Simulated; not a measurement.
Reactions of C$_{4}$H$_{8}$Ge, SMILES `C#[C][GeH]([CH3])[CH3]`.

Gas-phase electronic energies from the program, PBE0-D4/def2-TZVP geometries. CCSD(T)/CBS adds triple-zeta CCSD(T) − MP2 to the extrapolated MP2 energy (def2 sets, frozen cores). This one scheme is used for every species, atoms too. Double bonds are as drawn, so ΔE can hold a change between cis and trans. DFT in def2-TZVPP. B3LYP here is the variant with VWN-RPA as its local correlation; programs differ in this. Open shells (•) are unrestricted, without spin–orbit coupling. Spin–orbit coupling would lower the free atoms: a little for C; clearly for Ge. def2 core potentials past Kr. Bonds to Ge, Sn are less sure, by a few kJ/mol each and by 10 to 20 or more in all where they break to atoms, as the def2 sets lack core-valence functions. Scalar relativity is left out up to krypton. Each species was taken in one conformer, which may not be the lowest.

| reaction | CCSD(T)/CBS(def2) (kJ/mol) |
| --- | --- |
| `C#[C][GeH]([CH3])[CH3]` + H–F → `C#[C][GeH]([CH3])[F]` + CH₄ | ? |
| `C#[C][GeH]([CH3])[CH3]` + H₂ → `[CH3][GeH2][CH3]` + acetylene | 8 |
| `C#[C][GeH]([CH3])[CH3]` + `N=CCCl` → `C/N=C\CCl` + `C#[C][GeH2][CH3]` | 71 |
| `C#[C][GeH]([CH3])[CH3]` + HCl → `[CH3][GeH]([CH3])[Cl]` + acetylene | -62 |
| `C#[C][GeH]([CH3])[CH3]` + `[SH][Sn][Cl]` → `C[S][Sn][Cl]` + `C#[C][GeH2][CH3]` | ? |
| `C#[C][GeH]([CH3])[CH3]` + `CC=N` → `C#C/N=C\C` + `[CH3][GeH2][CH3]` | ? |
| `C#[C][GeH]([CH3])[CH3]` → `[CH3][GeH2][C]1=CC1` | 124 |
| `C#[C][GeH]([CH3])[CH3]` → `C=[CH][GeH2][CH]=C` | 33 |
| `C#[C][GeH]([CH3])[CH3]` + BH₃ → `[BH2][GeH]([CH3])[CH3]` + acetylene | 37 |
| `C#[C][GeH]([CH3])[CH3]` → 4 C• + Ge• + 8 H• | 5011 |

Q: Fill in the missing values. (Best estimate.)

A: Computed: `C#[C][GeH]([CH3])[CH3]` + H–F → `C#[C][GeH]([CH3])[F]` + CH₄: -74.9 kJ/mol; `C#[C][GeH]([CH3])[CH3]` + `[SH][Sn][Cl]` → `C[S][Sn][Cl]` + `C#[C][GeH2][CH3]`: +48.3 kJ/mol; `C#[C][GeH]([CH3])[CH3]` + `CC=N` → `C#C/N=C\C` + `[CH3][GeH2][CH3]`: +70.3 kJ/mol.

Largest T1 diagnostic: 0.015, for `C[S][Sn][Cl]`.

Wall-clock times of runs on species here (2 to 13 atoms): PBE0-D4/def2-TZVPP single point (20 runs), 0.05 to 9 s each on 2 to 4 threads, plus one NVIDIA H100 GPU for 2 of the runs; PBE0-D4/def2-TZVP vibrational analysis (14 runs), 0.15 s to 4.2 min each on 2 to 4 threads. They ran on various AMD EPYC, Arm Neoverse and Intel Xeon processors (where recorded). Some hosts and some GPUs were shared, so the times are rough. The program was a development build.
